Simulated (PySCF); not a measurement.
Job file and geometry (Å, from GFN2-xTB) of an NMR shielding run on `InChI=1S/C5H11GePS/c1-4(8)5-2-6(7)3-5/h5-6H,2-3,7H2,1H3/t5-,6+`, GIAO PBE0/pcSseg-1 NMR shielding, non-relativistic, gas phase in PySCF; density fitting, a coarse starting grid and PySCF grid level 2 are the driver's defaults:

```
$ OMP_NUM_THREADS=1 python probes_run.py task.json out

{"job": {"kind": "nmr", "xc": "PBE0", "basis": "pcSseg-1"}, "charge": 0, "multiplicity": 1}
C     -2.813487     0.833830    -0.181945
C     -1.594039     0.469441     0.592631
S     -1.331969     1.076427     2.078225
C     -0.603513    -0.404947    -0.100855
C      0.468734     0.468686    -0.802258
Ge     1.867864    -0.886989    -0.298599
P      3.864785    -0.271885     0.717428
C      0.251139    -1.312887     0.796858
H     -2.536902     1.184072    -1.176759
H     -3.441847    -0.049247    -0.309189
H     -3.386627     1.602376     0.330450
H     -1.114662    -1.005911    -0.857596
H      0.239338     0.697373    -1.840287
H      0.605476     1.408331    -0.266125
H      2.079631    -1.894804    -1.430417
H      3.176578     0.558750     1.592849
H      4.066474     0.762027    -0.190278
H      0.321978    -0.896706     1.801700
H     -0.128755    -2.328687     0.876592
```

Q: What does the program print?

A: 
```
coarse grid: 73240 points
cycle   1  E = -3012.5196532271  dE =  1.797e-01  |g| = 9.507e-01  |ddm| = 4.161e+00
cycle   2  E = -3012.4402196597  dE =  7.943e-02  |g| = 1.089e+00  |ddm| = 1.402e+00
cycle   3  E = -3012.6105136930  dE = -1.703e-01  |g| = 1.913e-01  |ddm| = 9.934e-01
cycle   4  E = -3012.6176708932  dE = -7.157e-03  |g| = 1.032e-01  |ddm| = 3.076e-01
cycle   5  E = -3012.6202443631  dE = -2.573e-03  |g| = 2.185e-02  |ddm| = 1.404e-01
cycle   6  E = -3012.6203801260  dE = -1.358e-04  |g| = 4.748e-03  |ddm| = 2.877e-02
cycle   7  E = -3012.6203848810  dE = -4.755e-06  |g| = 1.626e-03  |ddm| = 7.431e-03
final grid: 151848 points
cycle   8  E = -3012.6204440774  dE =  2.193e-07  |g| = 2.143e-03  |ddm| = 6.716e-03
cycle   9  E = -3012.6204431213  dE =  9.561e-07  |g| = 3.076e-03  |ddm| = 6.051e-03
cycle  10  E = -3012.6204451959  dE = -2.075e-06  |g| = 2.605e-04  |ddm| = 3.318e-03
cycle  11  E = -3012.6204452143  dE = -1.835e-08  |g| = 9.553e-05  |ddm| = 4.149e-04
cycle  12  E = -3012.6204452165  dE = -2.184e-09  |g| = 1.260e-05  |ddm| = 1.153e-04
cycle  13  E = -3012.6204452165  dE = -3.638e-11  |g| = 6.209e-06  |ddm| = 1.906e-05
converged SCF energy = -3012.6204452165

GIAO shielding tensors (ppm)
atom      isotropic    diamagn.    paramagn.     s11        s22        s33       span
  0 C      142.950     247.190    -104.240    118.029    127.791    183.031     65.001
  1 C      -94.901     259.930    -354.831   -273.161   -148.224    136.682    409.843
  2 S     -359.457    1058.445   -1417.901  -1452.001   -332.243    705.873   2157.874
  3 C      133.730     252.115    -118.385    102.899    142.564    155.725     52.826
  4 C      143.835     252.506    -108.671    116.344    130.641    184.519     68.176
  5 Ge    1406.862    2758.560   -1351.698   1257.496   1414.566   1548.526    291.031
  6 P      601.151     966.182    -365.031    549.830    613.228    640.395     90.564
  7 C      155.592     250.626     -95.034    132.506    149.658    184.612     52.106
  8 H       28.673      29.711      -1.038     24.976     28.989     32.056      7.080
  9 H       28.952      28.303       0.649     25.326     28.153     33.377      8.051
 10 H       28.444      28.902      -0.458     24.132     28.530     32.668      8.536
 11 H       27.808      35.266      -7.458     23.487     26.531     33.406      9.919
 12 H       29.278      32.609      -3.331     24.743     27.954     35.137     10.393
 13 H       30.113      33.002      -2.889     26.759     30.441     33.138      6.379
 14 H       26.392      29.898      -3.506     19.511     22.567     37.098     17.587
 15 H       30.087      30.157      -0.071     23.768     28.856     37.637     13.869
 16 H       30.348      29.590       0.758     24.921     27.542     38.580     13.659
 17 H       28.184      31.468      -3.283     24.834     26.848     32.870      8.036
 18 H       29.956      31.482      -1.526     25.604     27.049     37.215     11.612
```

Relativistic effects, spin–orbit coupling among them, are left out; they matter for Ge and for the light atoms bonded to it.

Size and cost of the density-fitted run: 229 basis functions, 85 s wall time on 1 thread of an Arm Neoverse V1, shared host; peak memory 1.1 GiB.
